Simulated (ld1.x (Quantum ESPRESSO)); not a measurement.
## hafnium TM: all-electron and pseudo phase curves

ld1.x (Quantum ESPRESSO) 7.5 input, shortened:

```
&input
   title='Hf', zed=72., rel=1, dft='PBESOL', iswitch=3,
   config='[Xe] 4f14 5d2 6s2 6p0'
 /
 &inputp
   pseudotype=2, tm=.true., lloc=-1, rcloc=1.70,
   nlcc=.true., rcore=1.15
 /
3
5S  1  0   2.00   0.00  1.55  1.55  0.0
5P  2  1   6.00   0.00  2.10  2.10  0.0
5D  3  2   2.00   0.00  1.85  1.85  0.0
 &test
   configts(1)='5s2 5p6 5d2 6s2 6p0'
 /
```

Occupied shells without a wave of their own: 6s. They enter only through the test configuration that unscreens the potential, and ld1.x also counts them in the model core charge.

The phase is arctan(r·u′/u) with u = r·R(r), unwrapped; energies in Ry, scanned from -7 to 5 Ry. A pole is an energy at which the radial function vanishes at the test radius. The pseudo phase is shifted by a multiple of π to meet the all-electron one at the reference energy, and phase errors are pseudo minus all-electron; the curves can meet again beyond the range given. Levels narrower than the energy grid can be missing from the lists of poles.

For each channel, where are the poles, and over which energies does the pseudopotential scatter like the atom?

| channel | radius (bohr) | reference energy (Ry) | poles, all-electron | poles, pseudo | unbroken range about the reference energy with phases within 0.05 rad | phase error 1 Ry above the reference energy (rad) |
| --- | --- | --- | --- | --- | --- | --- |
| s | 2.29 | -4.93 | -4.79, 4.92 | -4.79, 4.63 | the whole range | +0.000 |
| p | 2.29 | -2.62 | -2.23 | -2.23 | below 1.1 | -0.001 |
| d | 2.29 | -0.20 | 1.26 | 1.26 | below 4.2 | -0.001 |

ld1.x takes every shell without a wave as core, so the model core holds the 6s electrons as well and exchange and correlation see them twice. This cancels in the reference configuration, but the file is broken for other ones, and its errors say nothing about a proper core correction.

Phases in the p channel:

```tsv
E (Ry)	all-electron	pseudo
-7.00	1.385	1.385
-6.74	1.380	1.380
-6.48	1.375	1.374
-6.22	1.368	1.368
-5.96	1.362	1.361
-5.70	1.354	1.354
-5.44	1.345	1.345
-5.18	1.335	1.335
-4.92	1.323	1.323
-4.66	1.308	1.308
-4.40	1.289	1.289
-4.14	1.264	1.264
-3.88	1.228	1.228
-3.62	1.172	1.171
-3.36	1.063	1.062
-3.10	0.766	0.764
-2.84	-0.431	-0.433
-2.58	-1.311	-1.311
-2.32	-1.531	-1.531
-2.06	-1.624	-1.625
-1.80	-1.679	-1.680
-1.54	-1.718	-1.719
-1.28	-1.750	-1.752
-1.02	-1.779	-1.781
-0.76	-1.806	-1.810
-0.50	-1.835	-1.840
-0.24	-1.866	-1.873
0.02	-1.902	-1.910
0.28	-1.944	-1.956
0.54	-1.995	-2.013
0.80	-2.060	-2.088
1.06	-2.147	-2.191
1.32	-2.269	-2.341
1.58	-2.445	-2.568
1.84	-2.706	-2.907
2.10	-3.066	-3.335
2.36	-3.467	-3.729
2.62	-3.803	-4.009
2.88	-4.040	-4.193
3.14	-4.199	-4.316
3.40	-4.309	-4.403
3.66	-4.389	-4.467
3.92	-4.448	-4.516
4.18	-4.494	-4.555
4.44	-4.531	-4.587
4.70	-4.562	-4.614
4.96	-4.587	-4.637
```

Timing: the calculation behind this needed 2.3 s of wall time on one thread (processor not recorded).
